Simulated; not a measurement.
Task: Am XXXII, 64 electrons, occupied as [Kr] 4d10 4f14 5s2 5p2. Calculated with a radial shooting solver on a logarithmic mesh with Libxc functionals: Dirac Kohn-Sham, PBE, spin-unpolarised, spherical densities, point nucleus; open shells are shared between the two j in proportion to 2j + 1.

Spin-orbit splittings of the eigenvalues, e(l+1/2) - e(l-1/2), with zeta = 2 splitting/(2l+1) and mean radii in bohr:

shell  occ.  splitting (eV)  zeta (eV)  <r> j=l-1/2  <r> j=l+1/2
2p        6               ?          ?      0.04330      0.05396
3p        6            1050      699.7       0.1312       0.1502
3d       10           209.3      83.72       0.1292       0.1348
4p        6           283.6      189.1       0.2988       0.3345
4d       10           52.39      20.95       0.3283       0.3385
4f       14           14.46      4.131       0.3202       0.3250
5p        2           89.63      59.75       0.5920       0.6450

Estimate the 2p splitting.

Result: 4502 eV (zeta = 3001 eV).

Cost: the run behind this took 0.15 s of wall time on one thread (processor not recorded).
